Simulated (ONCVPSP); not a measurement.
Scattering properties, ONCV potential for thallium (Tl)

- Element: thallium (Tl)
- Generator: ONCVPSP 4.0.1
- Type: optimised norm-conserving Vanderbilt (ONCV)
- Functional: BLYP
- Relativity: scalar-relativistic
- Frozen core: [Xe] 4f14
- Valence charge: 13
- Reference configuration: 5d10 6s1.5 6p1.5
- Partial waves: 6s: rc 2.10 bohr, ncon 4, nbas 8, qcut 2.7 1/bohr, 3 projectors, debl 1.4 Ha; 6p: rc 2.05 bohr, ncon 3, nbas 7, qcut 4.4 1/bohr, 1 projector; 5d: rc 2.00 bohr, ncon 4, nbas 8, qcut 8.5 1/bohr, 2 projectors, debl 1.5 Ha
- Local potential: polynomial inside 1.45 bohr (lpopt 5, dvloc0 6 Ha)
- Core correction: none

The phase is arctan(r·R′/R) of the radial function R(r), unwrapped; energies in Ha, scanned from -2 to 5 Ha. A pole is an energy at which the radial function vanishes at the test radius. The pseudo phase is shifted by a multiple of π to meet the all-electron one at the reference energy, and phase errors are pseudo minus all-electron; the curves can meet again beyond the range given. Levels narrower than the energy grid can be missing from the lists of poles. n/a: not evaluated, since a narrow level or a reset projector energy made the automatic matching unsafe.

```tsv
channel	radius (bohr)	reference energy (Ha)	poles, all-electron	poles, pseudo	unbroken range about the reference energy with phases within 0.05 rad	phase error 1 Ha above the reference energy (rad)
s	2.13	-0.37	1.50	1.50	n/a	n/a
p	2.08	-0.10	3.05	1.07, 4.02	-1.6 to 0.2	-0.228
d	2.04	-0.60	-0.19	-0.19	the whole range	-0.000
```

Note: no bound ghost flagged; GHOST(+) flagged for s at 94.1 eV.

Phases in the p channel:

```csv
E (Ha),all-electron,pseudo
-1.98,1.287,1.225
-1.80,1.257,1.203
-1.62,1.225,1.176
-1.44,1.188,1.143
-1.26,1.145,1.104
-1.08,1.092,1.054
-0.90,1.024,0.991
-0.72,0.934,0.906
-0.54,0.811,0.789
-0.36,0.634,0.622
-0.18,0.381,0.379
0.00,0.044,0.040
0.18,-0.328,-0.360
0.36,-0.648,-0.724
0.54,-0.882,-1.002
0.72,-1.044,-1.211
0.90,-1.159,-1.387
1.08,-1.243,-1.578
1.26,-1.306,-1.901
1.44,-1.355,-2.824
1.62,-1.395,-3.868
1.80,-1.429,-4.205
1.98,-1.457,-4.349
2.16,-1.481,-4.433
2.34,-1.503,-4.489
2.52,-1.522,-4.532
2.70,-1.540,-4.565
2.88,-1.556,-4.593
3.06,-1.572,-4.617
3.24,-1.587,-4.638
3.42,-1.602,-4.657
3.60,-1.617,-4.675
3.78,-1.632,-4.691
3.96,-1.647,-4.707
4.14,-1.664,-4.723
4.32,-1.681,-4.739
4.50,-1.701,-4.756
4.68,-1.723,-4.773
4.86,-1.748,-4.792
```

Time and hardware: the ONCVPSP run behind this took 4 s (wall time) on one thread (processor not recorded).
